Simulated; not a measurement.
Species: Si30H36 rod of 6 cages, charge 0, multiplicity 1, gas phase. Level: PBE0-D3(BJ)/def2-SVP // PBE-D3(BJ)/def2-SVP.  1 Ha = 27.2114 eV.

```tsv
state (all at the geometry of the parent)	total energy (Ha)
parent, N electrons	-8700.75004
N − 1 electrons	-8700.47445
N + 1 electrons	-8700.78842
```

Question: Work out the vertical ionisation energy, the vertical electron affinity, and from them the chemical potential μ = −(IE + EA)/2, the hardness η = IE − EA and the electrophilicity μ²/(2η).

Answer: IE = E(N − 1) − E(N) = 0.27559 Ha = 7.50 eV. EA = E(N) − E(N + 1) = 0.03838 Ha = 1.04 eV. Both are measured against an electron at rest far away. Fundamental gap IE − EA = 6.46 eV. The basis has no diffuse functions, which puts the anion too high, so the affinity is too small and the gap too large. μ = −(7.50 + 1.04)/2 = -4.27 eV. η = 6.46 eV. μ²/(2η) = 1.41 eV.
